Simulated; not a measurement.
Reactions of `CC(C)CC(C)(C)C`.

Calculated with an electronic-structure code (gas phase, PBE0-D4/def2-TZVP geometries, no zero-point term in ΔE). CCSD(T)/CBS is the MP2 limit (def2-TZVPP, def2-QZVPP) plus CCSD(T) − MP2 in def2-TZVPP, frozen cores. This one scheme is used for every species. Functionals use def2-TZVPP. For Sc outer-core shells are correlated without core-valence functions, which leaves a few kJ/mol of doubt a bond. Scalar relativity is left out up to krypton. Each species was taken in one conformer, which may not be the lowest.

| reaction | CCSD(T)/CBS(def2) (kJ/mol) |
| --- | --- |
| `CC(C)CC(C)(C)C` + `CC(=O)CC(C)=O` → `CC(=O)C(C(C)=O)C(C)C` + `CC(C)(C)C` | ? |
| `CC(C)CC(C)(C)C` + H₂S → `CC(C)(C)CS` + `CCC` | 1 |
| `CC(C)CC(C)(C)C` + H₂ → `CC(C)CC(C)C` + CH₄ | -70 |
| `CC(C)CC(C)(C)C` → `CC(C)C` + `C=C(C)C` | 84 |
| `CC(C)CC(C)(C)C` → `CC(C)C(C)C(C)C` | 10 |
| `CC(C)CC(C)(C)C` + `NN` → `CC(C)(C)NN` + `CC(C)C` | ? |
| `CC(C)CC(C)(C)C` + `[OH][Sc]([F])[F]` → `C[O][Sc]([F])[F]` + `CC(C)CC(C)C` | 47 |
| `CC(C)CC(C)(C)C` + H₂ → `CC(C)C` + `CC(C)C` | -64 |
| `CC(C)CC(C)(C)C` → `CCCC(CC)CC` | 9 |
| `CC(C)CC(C)(C)C` + `[CH3][Al]([CH3])[F]` → `C[CH2][Al]([CH3])[F]` + `CCCC(C)(C)C` | ? |

Q: Fill in the missing values. (An estimate is asked.)

A: The calculation gave: `CC(C)CC(C)(C)C` + `CC(=O)CC(C)=O` → `CC(=O)C(C(C)=O)C(C)C` + `CC(C)(C)C`: -20.7 kJ/mol; `CC(C)CC(C)(C)C` + `NN` → `CC(C)(C)NN` + `CC(C)C`: -6.9 kJ/mol; `CC(C)CC(C)(C)C` + `[CH3][Al]([CH3])[F]` → `C[CH2][Al]([CH3])[F]` + `CCCC(C)(C)C`: +13.9 kJ/mol.

Largest T1 diagnostic: 0.017, for `[OH][Sc]([F])[F]`.

Wall times of runs on species here (2 to 26 atoms): PBE0-D4/def2-TZVPP single point (21 runs), 0.05 to 15 s each on 2 to 6 threads, plus one NVIDIA H100 GPU for 9 of the runs; PBE0-D4/def2-TZVP vibrational analysis (11 runs), 0.15 s to 3.3 min each on 2 to 4 threads. They ran on various AMD EPYC, Arm Neoverse and Intel Xeon processors (where recorded). Some hosts and some GPUs were shared with other jobs. The program was a development build.
